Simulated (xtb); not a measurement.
C₈H₁₇Te, charge +1, singlet, geometry from GFN2-xTB (a state made from the parent by changing its charge), atoms displaced at random by about 0.1 Å a coordinate. Base run: xtb with GFN1-xTB.

xtb was given this input:
```
$ xtb mol.xyz --gfn 1 --chrg 1 --opt --json

# file mol.xyz
26

C     -0.38000277    -1.46674898    -1.31502413
C      0.64651300    -1.83316369    -0.28048035
C      0.42394094    -3.05724695     0.53556146
C      1.97196928    -1.42178936    -0.66364354
Te    -0.78835113    -0.18764092     0.42771360
C      0.17766210     1.90870168    -0.03639804
C      1.62722689     1.96536079     0.25766512
C     -0.82764008     2.83973974     0.30785482
C      0.36875439     1.90415727    -1.74904665
H     -1.17675684    -2.14178681    -1.50329676
H     -0.12147484    -0.82055643    -2.23903691
H      0.53113712    -4.09596040    -0.15699519
H     -0.75344909    -2.91014560     0.75881907
H      1.01729709    -2.91895005     1.46006507
H      1.97595157    -0.70805068    -1.17415581
H      2.64920376    -2.30625314    -1.28332450
H      2.67674030    -1.47023447     0.31030528
H      2.31267898     1.41003294     0.15526941
H      2.03684904     3.06549542     0.20716328
H      1.52234893     2.03904692     1.53742699
H     -1.68590342     2.77257543    -0.20121838
H     -0.85420164     2.80764412     1.58450437
H     -0.50484141     3.67200606     0.12692207
H     -0.57711337     1.57507984    -2.12871850
H      0.54238736     2.87873833    -1.93777240
H      0.97720206     1.19463385    -2.17323589
```

Each row names what was changed in the base input (with any setting that the change needs).

```json
[
 {"change": "base", "ΔE vs base (kcal/mol)": "0.000", "optimiser steps": "16"},
 {"change": "opt level = extreme", "ΔE vs base (kcal/mol)": "-0.002", "optimiser steps": "28"},
 {"change": "opt level = crude", "ΔE vs base (kcal/mol)": "0.135", "optimiser steps": "8"},
 {"change": "alpb = ch2cl2", "ΔE vs base (kcal/mol)": "(withheld)", "optimiser steps": "17"},
 {"change": "opt level = sloppy", "ΔE vs base (kcal/mol)": "0.043", "optimiser steps": "10"},
 {"change": "opt level = vtight", "ΔE vs base (kcal/mol)": "-0.002", "optimiser steps": "23"},
 {"change": "opt level = loose", "ΔE vs base (kcal/mol)": "0.043", "optimiser steps": "10"},
 {"change": "opt level = tight", "ΔE vs base (kcal/mol)": "-0.002", "optimiser steps": "19"},
 {"change": "alpb = methanol", "ΔE vs base (kcal/mol)": "(withheld)", "optimiser steps": "16"},
 {"change": "engine = lbfgs", "ΔE vs base (kcal/mol)": "-0.001", "optimiser steps": "-"}
]
```

Q: Complete the blanks.

A: 
- alpb = ch2cl2, ΔE vs base (kcal/mol): -43.52
- alpb = methanol, ΔE vs base (kcal/mol): -44.70
